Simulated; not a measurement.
The numbers below are computed, except where a source is named.
All-electron atom: Po III in [Hg] 6p2.

Level of theory: Dirac Kohn-Sham, PBE, spin-unpolarised, spherical densities, finite nucleus; open shells fill j = l - 1/2 first; Fermi nuclear charge, rms radius 5.5628 fm (a radial shooting solver on a logarithmic mesh with Libxc functionals).

Energy parts (Ry):
total: -44479.1046
kinetic: 52191.5744
electron-nucleus: -112804.7965
Hartree: 16947.1293
exchange-correlation: -813.0117

Orbitals (lengths in bohr, moments of r in powers of bohr; r(max) is where P^2 peaks; r(90%) holds 90 % of the orbital's charge):
| orbital | occ. | eigenvalue (Ry) | <1/r> | r(max) | r(90%) | <r> | small-component weight |
|---|---|---|---|---|---|---|---|
| 1s1/2 | 2 | -6839.216 | 105.1 | 0.009480 | 0.0285 | 0.01554 | 1.03e-01 |
| 2s1/2 | 2 | -1234.359 | 26.11 | 0.05549 | 0.102 | 0.06468 | 2.39e-02 |
| 2p1/2 | 2 | -1187.166 | 26.08 | 0.04041 | 0.0887 | 0.05291 | 2.40e-02 |
| 2p3/2 | 4 | -1006.646 | 20.52 | 0.04836 | 0.101 | 0.06208 | 2.10e-02 |
| 3s1/2 | 2 | -300.5022 | 9.569 | 0.1562 | 0.248 | 0.1681 | 8.09e-03 |
| 3p1/2 | 2 | -279.0086 | 9.483 | 0.1453 | 0.239 | 0.1587 | 8.04e-03 |
| 3p3/2 | 4 | -238.4517 | 8.026 | 0.1612 | 0.263 | 0.1754 | 7.15e-03 |
| 3d3/2 | 4 | -203.1213 | 7.927 | 0.1250 | 0.237 | 0.1521 | 7.04e-03 |
| 3d5/2 | 6 | -194.5558 | 7.608 | 0.1293 | 0.243 | 0.1571 | 6.80e-03 |
| 4s1/2 | 2 | -70.85118 | 4.074 | 0.3501 | 0.530 | 0.3700 | 2.82e-03 |
| 4p1/2 | 2 | -61.43462 | 3.965 | 0.3472 | 0.538 | 0.3704 | 2.72e-03 |
| 4p3/2 | 4 | -51.37325 | 3.462 | 0.3793 | 0.587 | 0.4052 | 2.38e-03 |
| 4d3/2 | 4 | -36.02859 | 3.269 | 0.3696 | 0.607 | 0.4079 | 2.17e-03 |
| 4d5/2 | 6 | -34.15084 | 3.157 | 0.3793 | 0.623 | 0.4189 | 2.09e-03 |
| 4f5/2 | 6 | -14.19610 | 2.836 | 0.3325 | 0.672 | 0.4261 | 1.73e-03 |
| 4f7/2 | 8 | -13.75672 | 2.794 | 0.3369 | 0.682 | 0.4321 | 1.70e-03 |
| 5s1/2 | 2 | -13.84770 | 1.718 | 0.7543 | 1.15 | 0.8103 | 7.89e-04 |
| 5p1/2 | 2 | -10.52944 | 1.599 | 0.7870 | 1.23 | 0.8595 | 7.01e-04 |
| 5p3/2 | 4 | -8.53565 | 1.414 | 0.8622 | 1.36 | 0.9469 | 5.91e-04 |
| 5d3/2 | 4 | -3.85014 | 1.146 | 0.9816 | 1.71 | 1.149 | 4.03e-04 |
| 5d5/2 | 6 | -3.59618 | 1.104 | 1.011 | 1.77 | 1.188 | 3.79e-04 |
| 6s1/2 | 2 | -2.43596 | 0.6523 | 1.768 | 2.85 | 1.983 | 1.44e-04 |
| 6p1/2 | 2 | -1.68320 | 0.5518 | 2.019 | 3.37 | 2.316 | 1.04e-04 |
| 6p3/2 | 0 | -1.45180 | 0.4902 | 2.249 | 3.74 | 2.575 | 8.39e-05 |

The highest occupied level is 6p1/2 at -22.901 eV. For comparison, the ionisation energy in NIST's Atomic Spectra Database is 27 eV (semi-empirical). In exact Kohn-Sham theory the highest level is minus the ionisation energy, but local and semilocal functionals leave it too shallow, through self-interaction and a potential that decays too fast; potentials with the right tail come closer. Summed over all electrons, <r^2> = 50.91 bohr^2, which gives a Langevin (diamagnetic) susceptibility term of -40.3 x 10^-6 cm^3/mol. The electron density at the nucleus is 3.216e+06 e/bohr^3.

Beside tabulated values, note that spin-unpolarised runs miss the spin-polarisation part of the exchange energy of open shells.

The calculation behind this took 0.13 s of wall time on one thread (processor not recorded).
